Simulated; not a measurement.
Program: an electronic-structure code.

Input file:

```yaml
crystal:
  lattice:
    - [6.36, 0.0, 0.0]
    - [-3.18, 5.507922, 0.0]
    - [0.0, 0.0, 16.15]
  atoms:
    - { symbol: W, position: [0.00650169, 0.01467989, 0.16125975] }
    - { symbol: S, position: [0.33872567, 0.18203298, 0.27006841] }
    - { symbol: S, position: [0.33755719, 0.18319805, 0.06160136] }
    - { symbol: W, position: [0.00650996, 0.51425481, 0.16126071] }
    - { symbol: S, position: [0.33874299, 0.67917042, 0.27006788] }
    - { symbol: S, position: [0.33756199, 0.67680632, 0.06160127] }
    - { symbol: W, position: [0.50635959, 0.01440537, 0.15348325] }
    - { symbol: S, position: [0.84162641, 0.18203398, 0.27007058] }
    - { symbol: S, position: [0.84395505, 0.18319561, 0.06160246] }
    - { symbol: W, position: [0.50605915, 0.51425049, 0.16126089] }
    - { symbol: S, position: [0.83968616, 0.68105546, 0.2588876] }
    - { symbol: S, position: [0.83968226, 0.68104923, 0.06429412] }
    - { symbol: B, position: [0.50637328, 0.01442909, 0.28850432] }
magnetization:
  spin_polarized: true
basis:
  ecutwfc: 420.0
kpoints:
  mp_grid: { grid: [3, 3, 1] }
hamiltonian:
  xc: pbe
scf:
  occupations: { method: fermi_dirac, width: 0.05 }
  lower_state_search: "off"
  max_iter: 66
neb:
  images: 5
  f_tol: 0.03
  initial_path: idpp
  max_iterations: 8
  final_atoms:
    - { symbol: W, position_ang: [0.00635959, 0.01440537, 0.15348325] }
    - { symbol: S, position_ang: [0.34162641, 0.18203398, 0.27007058] }
    - { symbol: S, position_ang: [0.34395505, 0.18319561, 0.06160246] }
    - { symbol: W, position_ang: [0.00605915, 0.51425049, 0.16126089] }
    - { symbol: S, position_ang: [0.33968616, 0.68105546, 0.2588876] }
    - { symbol: S, position_ang: [0.33968226, 0.68104923, 0.06429412] }
    - { symbol: W, position_ang: [0.50650169, 0.01467989, 0.16125975] }
    - { symbol: S, position_ang: [0.83872567, 0.18203298, 0.27006841] }
    - { symbol: S, position_ang: [0.83755719, 0.18319805, 0.06160136] }
    - { symbol: W, position_ang: [0.50650996, 0.51425481, 0.16126071] }
    - { symbol: S, position_ang: [0.83874299, 0.67917042, 0.27006788] }
    - { symbol: S, position_ang: [0.83756199, 0.67680632, 0.06160127] }
    - { symbol: B, position_ang: [1.00637328, 0.01442909, 0.28850432] }
  order_check: true
```

Command:

```bash
$ dft run input.yaml --threads 4 --pin off --max-ram 10240MiB --backend cpu --events-out ev --progress --plain --runs-dir out
```

Question: What does the program answer?

Answer: The input was rejected before any iteration.

```
Error: 13 input errors — fix all and re-run
  1. invalid value for `neb.final_atoms`: atom 0 takes position alone, and under basis.gaussian position_ang alone
  2. invalid value for `neb.final_atoms`: atom 1 takes position alone, and under basis.gaussian position_ang alone
  3. invalid value for `neb.final_atoms`: atom 2 takes position alone, and under basis.gaussian position_ang alone
  4. invalid value for `neb.final_atoms`: atom 3 takes position alone, and under basis.gaussian position_ang alone
  5. invalid value for `neb.final_atoms`: atom 4 takes position alone, and under basis.gaussian position_ang alone
  6. invalid value for `neb.final_atoms`: atom 5 takes position alone, and under basis.gaussian position_ang alone
  7. invalid value for `neb.final_atoms`: atom 6 takes position alone, and under basis.gaussian position_ang alone
  8. invalid value for `neb.final_atoms`: atom 7 takes position alone, and under basis.gaussian position_ang alone
  9. invalid value for `neb.final_atoms`: atom 8 takes position alone, and under basis.gaussian position_ang alone
 10. invalid value for `neb.final_atoms`: atom 9 takes position alone, and under basis.gaussian position_ang alone
 11. invalid value for `neb.final_atoms`: atom 10 takes position alone, and under basis.gaussian position_ang alone
 12. invalid value for `neb.final_atoms`: atom 11 takes position alone, and under basis.gaussian position_ang alone
 13. invalid value for `neb.final_atoms`: atom 12 takes position alone, and under basis.gaussian position_ang alone
```

The PBE path search behind this (13 atoms in its input) lasted 0.03 s of wall time on 4 threads of Arm Neoverse V1. The host was shared, and the program was a development build.
